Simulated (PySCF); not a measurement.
B3LYP has the VWN-RPA correlation part, as in Gaussian. Delta-SCF ions had no search for a lower state. Excitations are Tamm–Dancoff values on a coarser integration grid. The basis has no diffuse functions, so Rydberg states are missing or too high.

## C3H4S, SMILES `CC=C=S` (charge 0, multiplicity 1)

These are B3LYP-D3(BJ)/def2-TZVP // PBE0-D3(BJ)/def2-TZVP in PySCF 2.14.0 values and carry that method's errors.

HOMO: -6.02 eV
dipole moment: 1.62 D
HOMO–LUMO gap: 3.82 eV
LUMO: -2.20 eV
S1 excitation (TDA): 2.40 eV
S1 oscillator strength: 0.000
T1 excitation (TDA): 2.04 eV
S1–T1 gap (TDA): 0.36 eV
vertical ionisation energy (Delta-SCF): 8.36 eV
total energy: -514.9589 Ha
cost: around 120 core-seconds (rough)

```xyz
8

C     -0.9839    -0.2294    -0.0161
C      0.3147     0.4687     0.2586
C      1.4763     0.0518    -0.1634
S      2.8554    -0.4552    -0.6719
H     -1.4724    -0.5194     0.9182
H     -0.8285    -1.1278    -0.6129
H     -1.6691     0.4277    -0.5588
H      0.3075     1.3836     0.8463
```
Charge 0, spin multiplicity 1.
